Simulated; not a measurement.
All-electron atom: the mendelevium ion Md58+ in [Ar] 3d10 4s1 4p6 4d7 4f1 (not the ground configuration).

All-electron calculation, Dirac Kohn-Sham, BLYP, spin-unpolarised, spherical densities, point nucleus; open shells fill j = l - 1/2 first. Program: a radial shooting solver on a logarithmic mesh with Libxc functionals.

Energy parts (hartree):
total: -33218.0808
kinetic: 44141.9887
electron-nucleus: -83294.0319
Hartree: 6373.6328
exchange-correlation: -439.6704

Orbitals (lengths in bohr, moments of r in powers of bohr):
orbital  occ.  eigenvalue (hartree)      <r>
1s1/2       2             -5493.262  0.01177
2s1/2       2             -1158.956  0.04850
2p1/2       2             -1124.127  0.03873
2p3/2       4             -897.0838  0.05027
3s1/2       2             -384.8897   0.1260
3p1/2       2             -369.5489   0.1177
3p3/2       4             -314.7622   0.1375
3d3/2       4             -292.2526   0.1178
3d5/2       6             -281.7595   0.1234
4s1/2       1             -175.1459   0.2567
4p1/2       2             -168.2284   0.2518
4p3/2       4             -150.3219   0.2818
4d3/2       4             -140.1818   0.2690
4d5/2       3             -136.7360   0.2768
4f5/2       1             -124.8531   0.2488
4f7/2       0             -123.7483   0.2523

The highest occupied level is 4f5/2 at -3397.4 eV. Summed over all electrons, <r^2> = 1.596 bohr^2, which gives a Langevin (diamagnetic) susceptibility term of -1.26 x 10^-6 cm^3/mol.

Cost: the run behind this took 0.1 s of wall time on one thread (processor not recorded).
